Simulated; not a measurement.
Input (HF/def2-TZVP):

Input:
```yaml
crystal:
  periodic: [false, false, false]
  atoms:
    - {symbol: Sr, position_ang: [-0.00000000, -0.00000000, -0.33687817]}
    - {symbol: O, position_ang: [0.00000000, 0.00000000, 1.60017132]}
basis:
  gaussian:
    orbitals: def2-TZVP
hamiltonian:
  xc: {name: HF}
relax: {f_tol: 0.003, max_steps: 100}
```

End of the output:

```
mean field -2861.99958944 eV, -105.1765449790 hartree, gradient 2.3e-5 eV, S^2 0.000000; 0 other end points of the search recorded, 0 dependent functions left out
the calculation of the forces begins
reference -2861.99958944 eV, -105.1765449790 hartree; 9, 9 occupied and 55, 55 virtual orbitals, 556 factors
relax step   3: F+E_penalty+E_count = -2861.99958944 eV  Δ(F+E_penalty+E_count) = -1.700e-5 eV  max|allowed force component| = 3.678e-5 eV/Å  Δτ_max = 0.0006 Å  (35 SCF iters, accepted)
integrals: 0.01 GiB planned
556 factors; their error is unknown
mean field: 0.08 GiB planned
mean field evaluation 64: about -2861.9995 eV, gradient 1.8e-1 eV
mean field -2861.99958944 eV, -105.1765449790 hartree, gradient 2.3e-5 eV, S^2 0.000000; 1 other end points of the search recorded, 0 dependent functions left out
the calculation of the forces begins
reference -2861.99958944 eV, -105.1765449790 hartree; 9, 9 occupied and 55, 55 virtual orbitals, 556 factors
Total energy: -2861.99958944 eV, -105.1765449790 hartree
Atom 0 at     0.000000     0.000000    -0.325614 Å, force     0.000000    -0.000000    -0.000037 eV/Å
Atom 1 at    -0.000000    -0.000000     1.588907 Å, force    -0.000000     0.000000     0.000037 eV/Å
Dipole moment:    -0.000000     0.000000    -2.287273 e Å
```
